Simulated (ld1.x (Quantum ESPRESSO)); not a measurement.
# nickel ultrasoft: all-electron and pseudo phase curves

```json
{
  "Element": "Ni",
  "Generator": "ld1.x (Quantum ESPRESSO) 7.5",
  "Type": "ultrasoft",
  "Functional": "PBE",
  "Relativity": "fully relativistic",
  "Frozen core": "[Ne] 3s2",
  "Valence charge": "16",
  "Reference configuration": "3p6 3d9 4s1 4p0",
  "Partial waves": "4s (bound): rcut 1.90, rcutus 2.45 bohr; 4s channel at 0.05 Ry: rcut 1.90, rcutus 2.45 bohr; 3p (bound): rcut 1.20, rcutus 1.40 bohr; 4p (bound, empty): rcut 1.20, rcutus 1.40 bohr; 3d (bound): rcut 1.30, rcutus 1.70 bohr; 3d channel at 1.6 Ry: rcut 1.30, rcutus 1.70 bohr",
  "Local potential": "all-electron potential smoothed inside 1.95 bohr (lloc = -2)",
  "Core correction": "Bessel-smoothed model core, default radius (core density twice the valence density)",
  "Augmentation charge": "PSQ, inside the norm-conserving radii"
}
```

Open shells are filled in proportion to 2j + 1 (rel_dist='average').

The phase is arctan(r·u′/u) with u = r·R(r), unwrapped; energies in Ry, scanned from -7 to 5 Ry. A pole is an energy at which the radial function vanishes at the test radius. The pseudo phase is shifted by a multiple of π to meet the all-electron one at the reference energy, and phase errors are pseudo minus all-electron; the curves can meet again beyond the range given. Levels narrower than the energy grid can be missing from the lists of poles. n/a: not evaluated, since a narrow level or a reset projector energy made the automatic matching unsafe.

Question: For each channel, where are the poles, and over which energies does the pseudopotential scatter like the atom?

Answer:

```json
{"channel": "s", "radius (bohr)": "2.65", "reference energy (Ry)": "-0.33", "poles, all-electron": "1.27", "poles, pseudo": "1.27", "unbroken range about the reference energy with phases within 0.05 rad": "below 3.5", "phase error 1 Ry above the reference energy (rad)": "-0.000"}
{"channel": "p1/2", "radius (bohr)": "2.65", "reference energy (Ry)": "-0.06", "poles, all-electron": "2.24", "poles, pseudo": "2.25", "unbroken range about the reference energy with phases within 0.05 rad": "n/a", "phase error 1 Ry above the reference energy (rad)": "n/a"}
{"channel": "p3/2", "radius (bohr)": "2.65", "reference energy (Ry)": "-0.05", "poles, all-electron": "2.29", "poles, pseudo": "2.30", "unbroken range about the reference energy with phases within 0.05 rad": "n/a", "phase error 1 Ry above the reference energy (rad)": "n/a"}
{"channel": "d3/2", "radius (bohr)": "2.65", "reference energy (Ry)": "-0.35", "poles, all-electron": "-0.24, 4.09", "poles, pseudo": "-0.24, 4.11", "unbroken range about the reference energy with phases within 0.05 rad": "the whole range", "phase error 1 Ry above the reference energy (rad)": "+0.000"}
{"channel": "d5/2", "radius (bohr)": "2.65", "reference energy (Ry)": "-0.34", "poles, all-electron": "-0.23, 4.11", "poles, pseudo": "-0.23, 4.12", "unbroken range about the reference energy with phases within 0.05 rad": "the whole range", "phase error 1 Ry above the reference energy (rad)": "+0.000"}
```

Phases in the p1/2 channel:

```csv
E (Ry),all-electron,pseudo
-7.00,1.424,1.424
-6.48,1.418,1.418
-5.96,1.410,1.410
-5.44,1.400,1.400
-4.92,-1.726,-1.726
-4.40,-1.755,-1.755
-3.88,-1.770,-1.770
-3.36,-1.787,-1.787
-2.84,-1.808,-1.808
-2.32,-1.837,-1.837
-1.80,-1.878,-1.878
-1.28,-1.943,-1.943
-0.76,-2.065,-2.065
-0.24,-2.367,-2.367
0.28,-3.337,-3.336
0.80,-4.245,-4.245
1.32,-4.528,-4.528
1.84,-4.652,-4.651
2.36,-4.727,-4.726
2.88,-4.787,-4.785
3.40,-4.845,-4.842
3.92,-4.915,-4.910
4.44,-5.024,-5.012
4.96,-5.253,-5.216
```

Timing: the calculation behind this took 4 s on one thread (processor not recorded).
